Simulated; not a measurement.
Input (PBE0/def2-SVP):

Input:
```yaml
crystal:
  periodic: [false, false, false]
  atoms:
    - {symbol: C, position_ang: [-0.94901568, -1.01257508, -0.70983657]}
    - {symbol: C, position_ang: [0.24450480, -0.15921795, -0.50834521]}
    - {symbol: C, position_ang: [1.47745255, -0.93710708, -0.00339696]}
    - {symbol: C, position_ang: [-0.01269762, 1.02923577, 0.39617433]}
    - {symbol: O, position_ang: [-1.07127765, 1.32092208, 0.88490891]}
    - {symbol: H, position_ang: [-1.91551138, -0.69633897, -0.34811773]}
    - {symbol: H, position_ang: [-0.86170769, -1.94172886, -1.25473583]}
    - {symbol: H, position_ang: [0.54655876, 0.30012272, -1.46861752]}
    - {symbol: H, position_ang: [1.74151269, -1.72302001, -0.71078265]}
    - {symbol: H, position_ang: [2.34084479, -0.27775317, 0.10752371]}
    - {symbol: H, position_ang: [1.26900241, -1.40259850, 0.96069998]}
    - {symbol: H, position_ang: [0.88805747, 1.65192600, 0.58718537]}
basis:
  gaussian:
    orbitals: def2-SVP
hamiltonian:
  xc: {name: PBE0}
magnetization: {spin_polarized: true, initial_magnetization: 1}
```

End of the output:

```
integrals: 0.05 GiB planned
1181 factors; their error is unknown
mean field: 0.49 GiB planned
mean field evaluation 1: about -6289.1702 eV, gradient 3.6e1 eV
mean field evaluation 2: about -6285.9950 eV, gradient 4.7e1 eV
mean field evaluation 4: about -6295.1964 eV, gradient 2.2e0 eV
mean field evaluation 8: about -6295.2220 eV, gradient 5.3e-2 eV
mean field evaluation 16: about -6295.2113 eV, gradient 4.0e-4 eV
mean field -6295.21128180 eV, -231.3447475588 hartree, gradient 4.3e-5 eV, S^2 0.754521; 0 other end points of the search recorded, 0 dependent functions left out
reference -6295.21130527 eV, -231.3447484213 hartree; 20, 19 occupied and 85, 86 virtual orbitals, 1181 factors
Total energy: -6295.21130527 eV, -231.3447484213 hartree
```
